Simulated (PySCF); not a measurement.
## CH3O (charge 1, multiplicity 1)

Level of theory: B3LYP-D3(BJ)/def2-TZVP run with PySCF 2.14.0. In this run the drawn structure C[O+] (singlet methoxy cation) came apart into the formyl cation HCO+ and an H2 molecule. The values below are for this loosely bound HCO+···H2 complex, not for the more stable isomer H2COH+.

| Quantity | Result |
|---|---|
| HOMO | -17.46 eV |
| LUMO | -10.20 eV |
| HOMO–LUMO gap | 7.25 eV |
| total energy | -114.7818 Ha |
| cost | around 5 core-seconds (rough) |

Bonds in the HCO+ unit (Å): C1–O2 1.103, C1–H4 1.093. Bond angles (°): O2–C1–H4 176.6.
Charge +1, spin multiplicity 1.
